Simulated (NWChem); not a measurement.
```tsv
	SMILES	formula	geometry optimised at
A	ClC(Cl)=C(F)C	C3H3Cl2F	PBE0/def2-SVP
B	[SnH2]	SnH2, singlet	PBE0/def2-SVP
C	CC#CC(F)F	C4H4F2	PBE-D3(BJ)/def2-SVP
D	[NH3]->[Au][Br]	AuNH3Br	PBE0/def2-SVP
```

Task: Rank by vertical ionisation energy (ΔSCF), lowest first, as NWChem gives it at M06-2X/def2-SVP; def2 core potentials past Kr.

Result: B (8.71 eV), D (8.91 eV), A (9.32 eV), C (10.69 eV)
